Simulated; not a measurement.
Calculated with an electronic-structure code (gas phase, PBE0-D4/def2-TZVP geometries, no zero-point term in ΔE). CCSD(T)/CBS is the MP2 limit (def2-TZVPP, def2-QZVPP) plus CCSD(T) − MP2 in def2-TZVPP, frozen cores. DFT in def2-TZVPP. B3LYP here is the variant with VWN-RPA as its local correlation; programs differ in this. For Ga outer-core shells are correlated without core-valence functions, which leaves a few kJ/mol of doubt a bond. Scalar relativity is left out up to krypton. Each species was taken in one conformer, which may not be the lowest. Close contacts that the SMILES don't draw, and that count in the energies: S···Ga 2.84 Å in `[CH3][GaH][SiH2]S`.

Consider the isomerisation: `[CH3][GaH][SiH2]S` → `C[SiH2][S][GaH2]`.

`[CH3][GaH][SiH2]S`:

Cartesian coordinates in Å:
```
C 1.662 -0.266 1.190
Ga 0.161 -0.863 0.069
Si -0.719 0.591 -1.574
S -1.926 1.062 0.229
H 1.461 -0.465 2.244
H 1.862 0.798 1.060
H 2.563 -0.818 0.909
H -0.658 -2.182 0.317
H -1.641 0.271 -2.696
H -0.048 1.888 -1.859
H -2.717 -0.018 0.111
```

`C[SiH2][S][GaH2]`:

Z-matrix (Å, degrees):
```
C
Si 1 1.865
H 1 1.092 2 110.6
H 1 1.094 2 110.3 3 120.1
H 1 1.092 2 110.8 3 -120.2
S 2 2.145 1 112.0 3 56.1
H 2 1.487 1 110.1 3 178.7
H 2 1.486 1 110.5 3 -61.3
Ga 6 2.199 2 99.5 1 71.9
H 9 1.559 6 115.9 2 179.9
H 9 1.564 6 117.9 2 -0.2
```

```
             level  ΔE (kcal/mol)  difference from CCSD(T)/CBS
            PBE-D4          -22.0                          3.5
          B3LYP-D4          -25.7                         -0.2
           ωB97M-V          -26.3                         -0.8
SCS-MP2/def2-TZVPP          -27.2                         -1.7
   CCSD/def2-TZVPP          -26.0                         -0.5
CCSD(T)/def2-TZVPP          -25.2                          0.3
    MP2/def2-QZVPP          -27.0                         -1.5
SCS-MP2/def2-QZVPP          -27.7                         -2.2
      HF/CBS(def2)          -33.1                         -7.6
     MP2/CBS(def2)          -27.0                         -1.5
       CCSD(T)/CBS          -25.5                            0
```

Largest T1 diagnostic among the species: 0.013.

In def2-TZVPP, CCSD(T) changes the Hartree–Fock value by +7.5 kcal/mol (the triples alone add +0.8 kcal/mol) and MP2 changes it by +6.0 kcal/mol. From PBE to PBE0 (25 % exact exchange), in def2-TZVPP and without D4, ΔE moves by −2.3 kcal/mol.

CCSD(T)/CBS has its own doubt, a few kJ/mol and more with outer-core shells, so smaller differences from it don't rank the levels.

Wall times of runs on species here (11 atoms): PBE-D4/def2-TZVPP single point (2 runs), 2.4 to 4 s each on 2 to 4 threads; B3LYP-D4/def2-TZVPP single point (2 runs), 4.9 to 9 s each on 2 to 4 threads; MP2/def2-QZVPP single point (2 runs), 8 to 21 s each on 2 to 4 threads, plus one NVIDIA H100 GPU for one of the runs; wB97M-V/def2-TZVPP single point (2 runs), 12 to 19 s each on 2 to 4 threads; PBE0-D4/def2-TZVP relaxation (2 runs), 24 to 48 s each on 2 to 4 threads, plus one NVIDIA H100 GPU for one of the runs; CCSD(T)/def2-TZVPP single point (2 runs), 6 s to 2.3 min each on 2 to 4 threads, plus one NVIDIA H100 GPU for one of the runs. They ran on AMD EPYC 7R13 or Arm Neoverse V2. The hosts and some GPUs were shared, and the program was a development build.
